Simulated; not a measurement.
Kinetic energies: the exact non-interacting value of the Kohn-Sham orbitals and orbital-free approximations, as 100 (|E| - |E exact|)/|E exact|, negative where the magnitude is too small. Species: Rb [Kr] 5s1; Am [Rn] 5f7 7s2; Ra [Rn] 7s2; Ac2+ [Rn] 7s1. Calculated with a radial shooting solver on a logarithmic mesh with Libxc functionals: non-relativistic Kohn-Sham, exchange-only PBE, spin-polarised, spherical densities, point nucleus. Every spin shell is full or empty, so the densities are truly spherical. Functionals are evaluated on that one density, not self-consistently.

functional            Rb       Am       Ra     Ac2+
exact (hartree)  2937.93  27694.4  23092.7  23720.0
Thomas-Fermi       -5.81    -4.35    -4.46    -4.45
von Weizsacker    -54.08   -66.59   -65.72   -65.85
TF + vW           +40.11   +29.06   +29.82   +29.71
TF + vW/9          -0.71    -0.64    -0.65    -0.65
TF + vW/5          +3.37    +2.33    +2.39    +2.39
APBEK              +0.12    +0.06    +0.06    +0.06
revAPBEK           +0.33    +0.19    +0.19    +0.19
Perdew 92          -0.70    -0.63    -0.64    -0.64
Thakkar            -0.48    -0.81    -0.79    -0.79
Pearson            -1.04    -0.77    -0.79    -0.79
LKT               +21.55   +14.93   +15.36   +15.30
PG1               +17.02   +11.62   +11.96   +11.91
DePristo-Kress     -0.07    -0.19    -0.19    -0.19
Ernzerhof          -0.38    -0.45    -0.45    -0.45

Run times: 4 timed runs behind this needed 0.28 to 0.5 s of wall time each, on one thread (processor not recorded).
